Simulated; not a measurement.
B3+, configuration [He].

Method: scalar-relativistic Kohn-Sham, revPBE, spin-polarised, spherical densities, point nucleus; computed with a radial shooting solver on a logarithmic mesh with Libxc functionals.

Energy parts (hartree):
total: -22.03141
kinetic: 21.99981
electron-nucleus: -46.88589
Hartree: 5.78860
exchange-correlation: -2.93393

Orbitals (lengths in bohr, moments of r in powers of bohr; <r^-3> diverges for s and p1/2):
orbital  occ.  eigenvalue (hartree)     <r>  <r^-3>
1s          2              -8.51161  0.3261       -

The highest occupied level is 1s at -231.61 eV. The density falls to 0.001 e/bohr^3 at r = 1.23 bohr. For comparison, the ionisation energy in NIST's Atomic Spectra Database is 259.37 eV (theoretical). In exact Kohn-Sham theory the highest level is minus the ionisation energy, but local and semilocal functionals leave it too shallow, through self-interaction and a potential that decays too fast; potentials with the right tail come closer.

Run time: the calculation behind this took 0.08 s on one thread (processor not recorded).
